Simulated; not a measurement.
Sn(SH)Me3 (C₃H₁₀SSn) was relaxed with PBE-D4 (def2-SVP) in these states: charge +1 doublet, neutral singlet. The geometries follow in no particular order.

In the def2 sets Sn takes a core potential; there is no spin–orbit coupling.

A:

Cartesian coordinates in Å:
```
Sn -0.0502 -0.1433 0.1656
S -2.3772 0.0456 1.0839
H -2.1761 1.2301 1.7413
C -0.4847 0.9150 -1.7814
H 0.4983 0.8372 -2.2865
H -0.7661 1.9554 -1.5432
H -1.2806 0.3494 -2.2961
C 0.1946 -2.2461 -0.2513
H 1.1000 -2.3669 -0.8765
H -0.6975 -2.6128 -0.7920
H 0.3174 -2.7806 0.7099
C 1.2632 1.0587 1.3841
H 1.3724 0.5732 2.3728
H 0.8407 2.0750 1.4929
H 2.2459 1.1101 0.8767
```

B:

Cartesian coordinates in Å:
```
Sn 0.1625 -0.1744 -0.0908
S 1.9385 -1.3959 -1.2888
H 2.3749 -0.2812 -1.9404
C 1.0758 1.3042 1.2135
H 0.2985 1.7810 1.8431
H 1.5813 2.0839 0.6122
H 1.8226 0.8095 1.8632
C -0.8629 -1.7136 1.0400
H -1.7326 -1.2740 1.5671
H -0.1749 -2.1563 1.7852
H -1.2180 -2.5086 0.3572
C -1.1466 0.7610 -1.5512
H -1.5109 -0.0039 -2.2628
H -0.5972 1.5423 -2.1105
H -2.0108 1.2262 -1.0368
```

Problem. Judge from the bond lengths which geometry belongs to which state (an estimate).

Solution. A is the charge +1 doublet (Sn1–C4 2.258 Å, Sn1–S2 2.509 Å, Sn1–C12 2.157 Å); B is the neutral singlet (Sn1–C4 2.173 Å, Sn1–S2 2.466 Å, Sn1–C12 2.173 Å).

Cost: of two timed runs behind this (PBE-D4/def2-SVP relaxation; inputs of 15 atoms), the shorter took 11 s of wall time and the longer 75 s, on 2 threads of AMD EPYC 7R13. Launch command: `dft run in.yaml --threads 2 --pin off --events-out ev --progress --plain --max-ram 32768MiB --backend cpu`. The hosts were shared, and the program was a development build.
